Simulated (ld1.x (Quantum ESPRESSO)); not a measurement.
**PBE TM dataset for uranium (U), scalar-relativistic all-electron reference.**

Input for ld1.x (Quantum ESPRESSO) 7.5:

```
&input
   title='U', zed=92., rel=1, dft='PBE', iswitch=3,
   config='[Rn] 5f4 6d0 7s2 7p0',
   nld=4, rlderiv=2.40, eminld=-9.0, emaxld=5.0, deld=0.04
 /
 &inputp
   pseudotype=2, tm=.true., lloc=1,
   nlcc=.false.,
   file_pseudopw='U.UPF', file_wfcaegen='ae.wfc', file_wfcncgen='nc.wfc', file_beta='beta', file_chi='chi'
 /
4
6S  1  0   2.00   0.00  1.70  1.70  0.0
5D  3  2  10.00   0.00  1.25  1.25  0.0
5F  4  3   4.00   0.00  1.20  1.20  0.0
6P  2  1   6.00   0.00  2.20  2.20  0.0
 &test
   configts(1)='5d10 5f4 6s2 6p6 6d0 7s2 7p0'
 /
```

Command:

```bash
ld1.x < U.in > U.out
```

Resulting log (shortened: banner, matrices, multipoles, cross overlaps and the repeated all-electron block are left out):

```
Program LD1 v.7.5
     --------------------------- All-electron run ----------------------------

     U
     scalar relativistic calculation

     atomic number is 92.00
     dft =PBE   lsd =0 sic =0 latt =0  beta=0.20 tr2=1.0E-14
     Exchange-correlation= PBE
                           (   1   4   3   4   0   0   0)
     mesh =1291 r(mesh) =  99.80432 a.u. xmin = -7.00 dx = 0.01250
     1 Ry =  13.60569312 eV, c = 137.03599908

     n l     nl                  e(Ry)          e(Ha)          e(eV)
     1 0     1S 1( 2.00)     -8533.7332     -4266.8666   -116107.3553
     2 0     2S 1( 2.00)     -1595.3515      -797.6758    -21705.8635
     2 1     2P 1( 6.00)     -1324.3638      -662.1819    -18018.8871
     3 0     3S 1( 2.00)      -402.5750      -201.2875     -5477.3116
     3 1     3P 1( 6.00)      -327.3923      -163.6961     -4454.3986
     4 0     4S 1( 2.00)      -102.3797       -51.1898     -1392.9465
     4 1     4P 1( 6.00)       -77.8360       -38.9180     -1059.0125
     3 2     3D 1(10.00)      -262.4188      -131.2094     -3570.3902
     5 0     5S 1( 2.00)       -22.5202       -11.2601      -306.4025
     5 1     5P 1( 6.00)       -14.9500        -7.4750      -203.4045
     4 2     4D 1(10.00)       -53.2115       -26.6057      -723.9790
     6 0     6S 1( 2.00)        -3.3334        -1.6667       -45.3529
     5 2     5D 1(10.00)        -7.0083        -3.5041       -95.3525
     4 3     4F 1(14.00)       -27.1091       -13.5546      -368.8383
     6 1     6P 1( 6.00)        -1.5672        -0.7836       -21.3225
     5 3     5F 1( 4.00)        -0.0594        -0.0297        -0.8080
     6 2     6D 1( 0.00)        -0.1179        -0.0589        -1.6036
     7 0     7S 1( 2.00)        -0.2811        -0.1405        -3.8245
     7 1     7P 1( 0.00)        -0.0759        -0.0379        -1.0326

     final scf error:  2.6E-15 reached in  33 iterations

     Etot =  -55958.138183 Ry,  -27979.069092 Ha, -761349.255858 eV

     Ekin =   65902.807908 Ry,   32951.403954 Ha,  896653.380337 eV
     Encl = -141763.793051 Ry,  -70881.896526 Ha,-1928794.664206 eV
     Eh   =   20846.942343 Ry,   10423.471172 Ha,  283637.100076 eV
     Exc  =    -944.095383 Ry,    -472.047692 Ha,  -12845.072065 eV

     normalization and overlap integrals

     s(1S/1S) =  1.000000  <r> =   0.0136  <r2> =    0.0003  r(max) =   0.0082
     s(2S/2S) =  1.000000  <r> =   0.0573  <r2> =    0.0039  r(max) =   0.0481
     s(2P/2P) =  1.000000  <r> =   0.0534  <r2> =    0.0035  r(max) =   0.0414
     s(3S/3S) =  1.000000  <r> =   0.1478  <r2> =    0.0250  r(max) =   0.1358
     s(3P/3P) =  1.000000  <r> =   0.1521  <r2> =    0.0269  r(max) =   0.1392
     s(4S/4S) =  1.000000  <r> =   0.3201  <r2> =    0.1156  r(max) =   0.3060
     s(4P/4P) =  1.000000  <r> =   0.3449  <r2> =    0.1350  r(max) =   0.3257
     s(3D/3D) =  1.000000  <r> =   0.1383  <r2> =    0.0224  r(max) =   0.1140
     s(5S/5S) =  1.000000  <r> =   0.6671  <r2> =    0.4972  r(max) =   0.6317
     s(5P/5P) =  1.000000  <r> =   0.7519  <r2> =    0.6343  r(max) =   0.7070
     s(4D/4D) =  1.000000  <r> =   0.3580  <r2> =    0.1474  r(max) =   0.3298
     s(6S/6S) =  1.000000  <r> =   1.4840  <r2> =    2.4617  r(max) =   1.3542
     s(5D/5D) =  1.000000  <r> =   0.8855  <r2> =    0.8908  r(max) =   0.8011
     s(4F/4F) =  1.000000  <r> =   0.3546  <r2> =    0.1473  r(max) =   0.2839
     s(6P/6P) =  1.000000  <r> =   1.8515  <r2> =    3.8680  r(max) =   1.6335
     s(5F/5F) =  1.000000  <r> =   1.6662  <r2> =    3.8277  r(max) =   1.0814
     s(6D/6D) =  1.000000  <r> =   3.6530  <r2> =   16.3855  r(max) =   2.5300
     s(7S/7S) =  1.000000  <r> =   4.2326  <r2> =   20.3088  r(max) =   3.5902
     s(7P/7P) =  1.000000  <r> =   6.4357  <r2> =   47.6720  r(max) =   5.2237

     ------------------------ End of All-electron run ------------------------

     --------------------- Generating NC pseudopotential ---------------------

      Generating local pot.: lloc=1, matching radius rcloc =   2.2000

      Wfc   6S  rcut= 1.696  Using Troullier-Martins method

      Wfc   5D  rcut= 1.256  Using Troullier-Martins method

      Wfc   5F  rcut= 1.195  Using Troullier-Martins method

     ------------------- End of pseudopotential generation -------------------

     Computing logarithmic derivative in   2.39164

       Warning: n=3, l=2 expected 0 nodes, found 1
       Setting wfc to zero for this iteration
       (This warning will only be printed once per wavefunction)

       Warning: n=3, l=1 expected 1 nodes, found 0
       Setting wfc to zero for this iteration
       (This warning will only be printed once per wavefunction)

     Computing logarithmic derivative in   2.39164
     Computing the partial wave expansion
     R is outside the sphere for l=    0 j= 0.00
       no projector for channel:   1
     R is outside the sphere for l=    2 j= 0.00
     R is outside the sphere for l=    3 j= 0.00

     ---------------------- Testing the pseudopotential ----------------------

     U
     scalar relativistic calculation

     atomic number is 92.00   valence charge is 24.00
     dft =PBE   lsd =0 sic =0 latt =0  beta=0.20 tr2=1.0E-14
     mesh =1291 r(mesh) =  99.80432 xmin = -7.00 dx = 0.01250

     n l     nl             e AE (Ry)        e PS (Ry)    De AE-PS (Ry)
     3 2     5D   1(10.00)       -7.00828       -7.00832        0.00004
     4 3     5F   1( 4.00)       -0.05938       -0.05925       -0.00013
     1 0     6S   1( 2.00)       -3.33337       -3.33339        0.00002
     2 1     6P   1( 6.00)       -1.56718       -1.56718        0.00001
     4 2     6D   1( 0.00)       -0.11786       -0.06379       -0.05407  !
     2 0     7S   1( 2.00)       -0.28109       -0.29807        0.01698  !
     3 1     7P   1( 0.00)       -0.07590       -0.07590        0.00000

     eps = 9.6E-15  iter = 23

     Etot =  -55958.138183 Ry,  -27979.069092 Ha, -761349.255858 eV
     Etotps =  -433.913466 Ry,    -216.956733 Ha,   -5903.693462 eV

     Ekin =     196.287467 Ry,      98.143733 Ha,    2670.627035 eV
     Encl =    -740.296604 Ry,    -370.148302 Ha,  -10072.248418 eV
     Ehrt =     357.077277 Ry,     178.538638 Ha,    4858.283850 eV
     Ecxc =     -33.345146 Ry,     -16.672573 Ha,    -453.683828 eV
     Epseu=    -213.636459 Ry,    -106.818230 Ha,   -2906.672101 eV

     ---------------------- End of pseudopotential test ----------------------
```

Generation and configuration tests took about 2.2 s on one core of a shared server CPU.
